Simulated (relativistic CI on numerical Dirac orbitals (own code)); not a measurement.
# Energy levels of Ds63+

Method of calculation: Dirac-Coulomb-Breit CI, orbitals from a KLI potential per configuration, model QED (radiative potential, 1s self-energy scaled to tabulated hydrogen-like ionisation energies), unscaled Slater integrals (own radial code, finite nucleus).

CI space (outside the closed core [Ar] 3d10): 4s2.4p6.4d10.4f, 4s2.4p6.4d9.4f2, 4s2.4p5.4d10.4f2, 4s2.4p6.4d10.5s, 4s2.4p6.4d10.5p, 4s.4p6.4d10.4f2, 4s2.4p6.4d9.4f.5s, 4s2.4p6.4d10.5d, 4s2.4p6.4d9.4f.5p, 4s2.4p6.4d10.5f, 4s2.4p6.4d10.5g, 4s2.4p5.4d10.4f.5s, 4s2.4p6.4d10.6s, 4s2.4p6.4d9.4f.5f, 4s2.4p6.4d10.6p, 4s2.4p6.4d10.6d, 4s2.4p6.4d10.6f, 4s.4p6.4d10.5s2, 4s2.4p6.4d10.7s, 4s2.4p6.4d10.7p, 4s.4p6.4d10.4f.5p, 4s2.4p6.4d10.8s, 4s.4p6.4d10.5s.5d, 4p6.4d10.4f3, 4p6.4d9.4f4, 4p5.4d10.4f4, 4p6.4d9.4f3.5s. Double excitations out of closed p, d and f shells are left out; levels of such configurations are missing from the list, as are those of other unlisted configurations, and high levels can miss mixing partners. These lack a partner that the ground configuration has and come out too high: 4s2.4p6.4d9.4f.5p, 4s2.4p5.4d10.4f.5s, 4s2.4p6.4d9.4f.5f.

The lowest level is 4s2.4p6.4d10.4f 2F°_5/2, with 100 % of that term; Hund's rules for 4s2.4p6.4d10.4f give 2F° with J = 5/2, in agreement.

```csv
No.,Configuration,Term,J,E (10³ cm⁻¹),%,Landé g,jj configuration (%)
1,4s2.4p6.4d10.4f,2F°,5/2,0.0,100,0.846,4f5/2 (100)
2,4s2.4p6.4d10.4f,2F°,7/2,341.6,100,1.132,4f7/2 (100)
3,4s2.4p6.4d9.4f2,4F,5/2,3018.0,33,0.888,4d5/2^5 4f5/2^2 (99)
4,4s2.4p6.4d9.4f2,4F,3/2,3023.2,83,0.471,4d5/2^5 4f5/2^2 (96)
5,4s2.4p6.4d9.4f2,4G,7/2,3055.5,33,0.968,4d5/2^5 4f5/2^2 (97)
6,4s2.4p6.4d9.4f2,2K,13/2,3070.3,45,0.972,4d5/2^5 4f5/2^2 (100)
7,4s2.4p6.4d9.4f2,4H,9/2,3092.9,30,0.969,4d5/2^5 4f5/2^2 (99)
8,4s2.4p6.4d9.4f2,2D,5/2,3109.9,25,1.008,4d5/2^5 4f5/2^2 (97)
9,4s2.4p6.4d9.4f2,4I,11/2,3110.7,30,0.964,4d5/2^5 4f5/2^2 (99)
10,4s2.4p6.4d9.4f2,4G,7/2,3149.4,29,1.005,4d5/2^5 4f5/2^2 (98)
11,4s2.4p6.4d9.4f2,4D,3/2,3149.6,32,1.105,4d5/2^5 4f5/2^2 (97)
12,4s2.4p6.4d9.4f2,4P,1/2,3176.6,52,1.775,4d5/2^5 4f5/2^2 (96)
13,4s2.4p6.4d9.4f2,2H,9/2,3182.5,30,0.998,4d5/2^5 4f5/2^2 (99)
14,4s2.4p6.4d9.4f2,2D,5/2,3303.0,32,1.188,4d5/2^5 4f5/2^2 (95)
15,4s2.4p6.4d9.4f2,4F,7/2,3344.9,41,1.168,4d5/2^5 4f5/2 4f7/2 (99)
16,4s2.4p6.4d9.4f2,4K,15/2,3377.2,70,1.079,4d5/2^5 4f5/2 4f7/2 (100)
17,4s2.4p6.4d9.4f2,4F,9/2,3380.9,40,1.191,4d5/2^5 4f5/2 4f7/2 (97)
18,4s2.4p6.4d9.4f2,4F,5/2,3386.7,47,0.963,4d5/2^5 4f5/2 4f7/2 (97)
19,4s2.4p6.4d9.4f2,4H,11/2,3402.8,51,1.143,4d5/2^5 4f5/2 4f7/2 (99)
20,4s2.4p6.4d9.4f2,2G,7/2,3410.0,39,1.092,4d5/2^5 4f5/2 4f7/2 (98)
21,4s2.4p6.4d9.4f2,4H,13/2,3415.8,36,1.116,4d5/2^5 4f5/2 4f7/2 (99)
22,4s2.4p6.4d9.4f2,2H,9/2,3435.2,46,0.997,4d5/2^5 4f5/2 4f7/2 (99)
23,4s2.4p6.4d9.4f2,2L,17/2,3439.0,75,1.078,4d5/2^5 4f5/2 4f7/2 (98)
24,4s2.4p6.4d9.4f2,4D,5/2,3440.9,32,1.143,4d5/2^5 4f5/2 4f7/2 (98)
25,4s2.4p6.4d9.4f2,4I,13/2,3444.2,41,1.054,4d5/2^5 4f5/2 4f7/2 (100)
26,4s2.4p6.4d9.4f2,2H,11/2,3450.8,36,1.054,4d5/2^5 4f5/2 4f7/2 (100)
27,4s2.4p6.4d9.4f2,2D,3/2,3452.0,55,0.927,4d5/2^5 4f5/2 4f7/2 (98)
28,4s2.4p6.4d9.4f2,4G,9/2,3452.7,53,1.105,4d5/2^5 4f5/2 4f7/2 (99)
29,4s2.4p6.4d9.4f2,2G,7/2,3454.3,26,1.092,4d5/2^5 4f5/2 4f7/2 (98)
30,4s2.4p6.4d9.4f2,4D,1/2,3467.5,45,0.586,4d5/2^5 4f5/2 4f7/2 (99)
```

Energies count from the lowest computed level; ° marks odd parity. Filled j subshells are mostly left out of the jj labels.

The mean weight of the leading LS term, summed over parents, in these 30 levels is 46 %, and that of the leading jj configuration (from the same eigenvectors) 98 %, so jj coupling describes them better and the LS labels are nominal.

At this charge energies of transitions that change n are usually good to better than 1 %, and those within a shell (Δn = 0) to a few per cent.

LS names give the leading component of a level, which can be under half, so a name can repeat, a term be missing and a line seem to break the LS rules.

Time and hardware: the calculation behind this took 4 s (wall time) on one thread of Intel Xeon 6975P-C (Granite Rapids). The host was shared, so the time is rough.
